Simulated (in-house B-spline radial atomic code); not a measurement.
Spin-orbit splittings of orbital energies (j = l + 1/2 less j = l - 1/2) and ratios of mean radii (lower j over upper j) along the 65-electron series, configuration [Kr] 4d10 4f14 5s2 5p3. Computed with an all-electron radial atomic-structure program (B-spline basis): Dirac-Hartree-Fock, average of the configuration, finite nuclei.

```json
{"ion": "W9+", "Z": "74", "splitting of 5p (eV)": "12.3", "radius ratio of 5p": "0.94236", "splitting of 3d (eV)": "64.113", "radius ratio of 3d": "0.97561", "splitting of 4d (eV)": "13.049", "radius ratio of 4d": "0.97848"}
{"ion": "Re10+", "Z": "75", "splitting of 5p (eV)": "13.917", "radius ratio of 5p": "0.94206", "splitting of 3d (eV)": "68.385", "radius ratio of 3d": "0.97492", "splitting of 4d (eV)": "14.086", "radius ratio of 4d": "0.97817"}
{"ion": "Os11+", "Z": "76", "splitting of 5p (eV)": "15.674", "radius ratio of 5p": "0.94162", "splitting of 3d (eV)": "72.871", "radius ratio of 3d": "0.97422", "splitting of 4d (eV)": "15.194", "radius ratio of 4d": "0.97786"}
{"ion": "Ir12+", "Z": "77", "splitting of 5p (eV)": "17.576", "radius ratio of 5p": "0.94106", "splitting of 3d (eV)": "77.579", "radius ratio of 3d": "0.9735", "splitting of 4d (eV)": "16.374", "radius ratio of 4d": "0.97754"}
{"ion": "Pt13+", "Z": "78", "splitting of 5p (eV)": "19.632", "radius ratio of 5p": "0.94039", "splitting of 3d (eV)": "82.515", "radius ratio of 3d": "0.97278", "splitting of 4d (eV)": "17.63", "radius ratio of 4d": "0.97721"}
{"ion": "Au14+", "Z": "79", "splitting of 5p (eV)": "21.847", "radius ratio of 5p": "0.93962", "splitting of 3d (eV)": "87.688", "radius ratio of 3d": "0.97205", "splitting of 4d (eV)": "18.963", "radius ratio of 4d": "0.97687"}
{"ion": "Hg15+", "Z": "80", "splitting of 5p (eV)": "24.231", "radius ratio of 5p": "0.93878", "splitting of 3d (eV)": "93.107", "radius ratio of 3d": "0.97131", "splitting of 4d (eV)": "20.378", "radius ratio of 4d": "0.97652"}
{"ion": "Tl16+", "Z": "81", "splitting of 5p (eV)": "26.792", "radius ratio of 5p": "0.93785", "splitting of 3d (eV)": "98.778", "radius ratio of 3d": "0.97056", "splitting of 4d (eV)": "21.876", "radius ratio of 4d": "0.97616"}
{"ion": "Pb17+", "Z": "82", "splitting of 5p (eV)": "29.539", "radius ratio of 5p": "0.93685", "splitting of 3d (eV)": "104.71", "radius ratio of 3d": "0.9698", "splitting of 4d (eV)": "23.46", "radius ratio of 4d": "0.97578"}
{"ion": "Bi18+", "Z": "83", "splitting of 5p (eV)": "32.482", "radius ratio of 5p": "0.93579", "splitting of 3d (eV)": "110.91", "radius ratio of 3d": "0.96903", "splitting of 4d (eV)": "25.134", "radius ratio of 4d": "0.9754"}
{"ion": "Po19+", "Z": "84", "splitting of 5p (eV)": "35.631", "radius ratio of 5p": "0.93467", "splitting of 3d (eV)": "117.4", "radius ratio of 3d": "0.96825", "splitting of 4d (eV)": "26.901", "radius ratio of 4d": "0.975"}
{"ion": "At20+", "Z": "85", "splitting of 5p (eV)": "?", "radius ratio of 5p": "?", "splitting of 3d (eV)": "?", "radius ratio of 3d": "?", "splitting of 4d (eV)": "?", "radius ratio of 4d": "?"}
{"ion": "Rn21+", "Z": "86", "splitting of 5p (eV)": "42.589", "radius ratio of 5p": "0.93224", "splitting of 3d (eV)": "131.23", "radius ratio of 3d": "0.96665", "splitting of 4d (eV)": "30.724", "radius ratio of 4d": "0.97417"}
{"ion": "Fr22+", "Z": "87", "splitting of 5p (eV)": "46.423", "radius ratio of 5p": "0.93094", "splitting of 3d (eV)": "138.6", "radius ratio of 3d": "0.96584", "splitting of 4d (eV)": "32.788", "radius ratio of 4d": "0.97374"}
{"ion": "Ra23+", "Z": "88", "splitting of 5p (eV)": "?", "radius ratio of 5p": "?", "splitting of 3d (eV)": "?", "radius ratio of 3d": "?", "splitting of 4d (eV)": "?", "radius ratio of 4d": "?"}
{"ion": "Ac24+", "Z": "89", "splitting of 5p (eV)": "54.861", "radius ratio of 5p": "0.92818", "splitting of 3d (eV)": "154.29", "radius ratio of 3d": "0.96419", "splitting of 4d (eV)": "37.237", "radius ratio of 4d": "0.97285"}
{"ion": "Th25+", "Z": "90", "splitting of 5p (eV)": "59.491", "radius ratio of 5p": "0.92672", "splitting of 3d (eV)": "162.64", "radius ratio of 3d": "0.96335", "splitting of 4d (eV)": "39.629", "radius ratio of 4d": "0.97239"}
{"ion": "Pa26+", "Z": "91", "splitting of 5p (eV)": "64.417", "radius ratio of 5p": "0.9252", "splitting of 3d (eV)": "171.32", "radius ratio of 3d": "0.9625", "splitting of 4d (eV)": "42.138", "radius ratio of 4d": "0.97192"}
{"ion": "U27+", "Z": "92", "splitting of 5p (eV)": "69.65", "radius ratio of 5p": "0.92364", "splitting of 3d (eV)": "180.36", "radius ratio of 3d": "0.96163", "splitting of 4d (eV)": "44.768", "radius ratio of 4d": "0.97144"}
{"ion": "Np28+", "Z": "93", "splitting of 5p (eV)": "75.213", "radius ratio of 5p": "0.92202", "splitting of 3d (eV)": "189.77", "radius ratio of 3d": "0.96076", "splitting of 4d (eV)": "47.522", "radius ratio of 4d": "0.97094"}
{"ion": "Pu29+", "Z": "94", "splitting of 5p (eV)": "?", "radius ratio of 5p": "?", "splitting of 3d (eV)": "?", "radius ratio of 3d": "?", "splitting of 4d (eV)": "?", "radius ratio of 4d": "?"}
{"ion": "Am30+", "Z": "95", "splitting of 5p (eV)": "87.378", "radius ratio of 5p": "0.91862", "splitting of 3d (eV)": "209.71", "radius ratio of 3d": "0.95898", "splitting of 4d (eV)": "53.419", "radius ratio of 4d": "0.96993"}
```

Q: Fill in the row of At20+.

A: splitting of 5p (eV): 38.996; radius ratio of 5p: 0.93348; splitting of 3d (eV): 124.16; radius ratio of 3d: 0.96745; splitting of 4d (eV): 28.763; radius ratio of 4d: 0.97459.

Q: Fill in the row of Ra23+.

A: splitting of 5p (eV): 50.508; radius ratio of 5p: 0.92959; splitting of 3d (eV): 146.28; radius ratio of 3d: 0.96502; splitting of 4d (eV): 34.958; radius ratio of 4d: 0.9733.

Q: Fill in the row of Pu29+.

A: splitting of 5p (eV): 81.114; radius ratio of 5p: 0.92035; splitting of 3d (eV): 199.55; radius ratio of 3d: 0.95988; splitting of 4d (eV): 50.404; radius ratio of 4d: 0.97044.

Q: With what power of Z does the column «splitting of 3d (eV)» change over this range?

A: A fit of the logarithm of its size against log Z from Z = 74 to 95 has slope 4.74. An unscreened hydrogenic electron would give 4 at low Z; screening and relativity both raise the apparent power.

Run times: 22 timed runs behind this took 0.77 to 2.2 s of wall time each (median 1.3 s), on one thread (processor not recorded).
